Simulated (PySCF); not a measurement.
NO, charge -1, singlet, geometry from GFN2-xTB (a state made from the parent by changing its charge). Base run: CCSD(T)/aug-cc-pVDZ (PySCF).

Input for PySCF:
```python
from pyscf import gto, scf, cc

mol = gto.M(
    atom='''
N    -0.00000000   -0.00000000   -0.69049269
O     0.00000000    0.00000000    0.60418110
''',
    basis='aug-cc-pvdz',
    charge=-1,
    verbose=5,
)

mf = scf.RHF(mol)
mf.kernel()

mycc = cc.CCSD(mf)
mycc.kernel()
et = mycc.ccsd_t()
print('E(CCSD(T)) = %.10f' % (mycc.e_tot + et))
```

Q: The base was run again with changes. Order these runs by total energy, lowest first: frozen = 1 | frozen = 2 | frozen = 3 | cart = on | method = cisd.

A: cart = on (ΔE vs base (kcal/mol) -7.63), frozen = 1 (ΔE vs base (kcal/mol) 1.29), frozen = 2 (ΔE vs base (kcal/mol) 2.50), method = cisd (ΔE vs base (kcal/mol) 33.49), frozen = 3 (ΔE vs base (kcal/mol) 47.01)
